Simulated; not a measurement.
The numbers below are computed, except where a source is named.
W III, 72 electrons, occupied as [Xe] 4f14 5d3.5 5f0.5 (fractional occupations, a model configuration).

Code: a radial shooting solver on a logarithmic mesh with Libxc functionals. Model: scalar-relativistic Kohn-Sham, SCAN, spin-polarised, spherical densities, finite nucleus; open shells are filled with parallel spins first (spin-orbit coupling, left out, can overturn this in heavy ions); meta-GGA in the generalised Kohn-Sham scheme; Fermi nuclear charge, rms radius 5.3658 fm.

Energy parts (eV):
part                       energy
total                  -439227.11
kinetic                 483826.91
electron-nucleus      -1084464.13
Hartree                 170214.34
exchange-correlation     -8804.23

Orbitals (lengths in bohr, moments of r in powers of bohr; <r^-3> diverges for s and p1/2):
[
 {"orbital": "1s up", "occ.": "1", "eigenvalue (eV)": "-69580.08", "<r^-3>": "-"},
 {"orbital": "1s down", "occ.": "1", "eigenvalue (eV)": "-69580.08", "<r^-3>": "-"},
 {"orbital": "2s up", "occ.": "1", "eigenvalue (eV)": "-12052.11", "<r^-3>": "-"},
 {"orbital": "2s down", "occ.": "1", "eigenvalue (eV)": "-12051.99", "<r^-3>": "-"},
 {"orbital": "2p up", "occ.": "3", "eigenvalue (eV)": "-10539.67", "<r^-3>": "19760"},
 {"orbital": "2p down", "occ.": "3", "eigenvalue (eV)": "-10539.55", "<r^-3>": "19760"},
 {"orbital": "3s up", "occ.": "1", "eigenvalue (eV)": "-2802.420", "<r^-3>": "-"},
 {"orbital": "3s down", "occ.": "1", "eigenvalue (eV)": "-2802.397", "<r^-3>": "-"},
 {"orbital": "3p up", "occ.": "3", "eigenvalue (eV)": "-2351.683", "<r^-3>": "4412"},
 {"orbital": "3p down", "occ.": "3", "eigenvalue (eV)": "-2351.648", "<r^-3>": "4412"},
 {"orbital": "3d up", "occ.": "5", "eigenvalue (eV)": "-1832.367", "<r^-3>": "565.1"},
 {"orbital": "3d down", "occ.": "5", "eigenvalue (eV)": "-1832.270", "<r^-3>": "565.1"},
 {"orbital": "4s up", "occ.": "1", "eigenvalue (eV)": "-599.3469", "<r^-3>": "-"},
 {"orbital": "4s down", "occ.": "1", "eigenvalue (eV)": "-599.1354", "<r^-3>": "-"},
 {"orbital": "4p up", "occ.": "3", "eigenvalue (eV)": "-450.8126", "<r^-3>": "1021"},
 {"orbital": "4p down", "occ.": "3", "eigenvalue (eV)": "-450.6058", "<r^-3>": "1021"},
 {"orbital": "4d up", "occ.": "5", "eigenvalue (eV)": "-261.9058", "<r^-3>": "112.4"},
 {"orbital": "4d down", "occ.": "5", "eigenvalue (eV)": "-261.6472", "<r^-3>": "112.4"},
 {"orbital": "4f up", "occ.": "7", "eigenvalue (eV)": "-53.5509", "<r^-3>": "19.01"},
 {"orbital": "4f down", "occ.": "7", "eigenvalue (eV)": "-53.0621", "<r^-3>": "19.17"},
 {"orbital": "5s up", "occ.": "1", "eigenvalue (eV)": "-101.1006", "<r^-3>": "-"},
 {"orbital": "5s down", "occ.": "1", "eigenvalue (eV)": "-99.1626", "<r^-3>": "-"},
 {"orbital": "5p up", "occ.": "3", "eigenvalue (eV)": "-64.7971", "<r^-3>": "145.2"},
 {"orbital": "5p down", "occ.": "3", "eigenvalue (eV)": "-62.3289", "<r^-3>": "149.8"},
 {"orbital": "5d up", "occ.": "3.5", "eigenvalue (eV)": "-24.0070", "<r^-3>": "8.190"},
 {"orbital": "5f up", "occ.": "0.5", "eigenvalue (eV)": "-5.6559", "<r^-3>": "0.05691"}
]

The highest occupied level is 5f up at -5.656 eV. The electron density at the nucleus is 1.515e+06 e/bohr^3 (large components only). Summed over all electrons, <r^2> = 58.48 bohr^2, which gives a Langevin (diamagnetic) susceptibility term of -46.3 x 10^-6 cm^3/mol. The spin density at the nucleus is -13.21 e/bohr^3 (1s -0.22, 2s -0.40, 3s 0.30, 4s 1.62, 5s -14.51). The density falls to 0.001 e/bohr^3 at r = 3.76 bohr.

Empty levels of this run are not shown, since the potential may be unsettled where no density lies.

The run behind this took 0.34 s of wall time on one thread of Arm Neoverse N1. The host was shared, so the time is rough.
